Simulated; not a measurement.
Reactions of `O[CH](Cl)[GeH3]`.

Isolated molecules relaxed with PBE0-D4/def2-TZVP; ΔE leaves out vibrations. CCSD(T)/CBS adds triple-zeta CCSD(T) − MP2 to the extrapolated MP2 energy (def2 sets, frozen cores). This one scheme is used for every species. DFT in def2-TZVPP. For Ge outer-core shells are correlated without core-valence functions, which leaves a few kJ/mol of doubt a bond. Scalar relativity is left out up to krypton. One conformer a species, not always the lowest.

| reaction | ωB97M-V (eV) | B2PLYP (eV) | CCSD(T)/CBS(def2) (eV) |
| --- | --- | --- | --- |
| `O[CH](Cl)[GeH3]` + BH₃ → `B[CH](Cl)[GeH3]` + H₂O | -1.09 | -1.06 | -1.17 |
| `O[CH](Cl)[GeH3]` + `[SiH3]C1O[SiH2]O1` → `[GeH3][CH]1O[SiH2]O1` + `OC([SiH3])Cl` | -0.03 | -0.03 | -0.02 |
| `O[CH](Cl)[GeH3]` + `CCF` → `C[CH2][GeH3]` + `OC(F)Cl` | -0.45 | -0.42 | -0.41 |
| `O[CH](Cl)[GeH3]` + `N[SiH](Cl)Cl` → `N[SiH](Cl)[GeH3]` + `OC(Cl)Cl` | 1.25 | 1.23 | 1.26 |

Largest T1 diagnostic: 0.013, for `[SiH3]C1O[SiH2]O1`.

Wall-clock times of runs on species here: CCSD(T)/def2-TZVPP single point (13 runs), 0.3 s to 5.6 min each. They ran on 2 to 4 threads of various AMD EPYC and Arm Neoverse processors (where recorded), plus one NVIDIA H100 GPU for one of the runs. Some shared hosts and GPUs; development build.
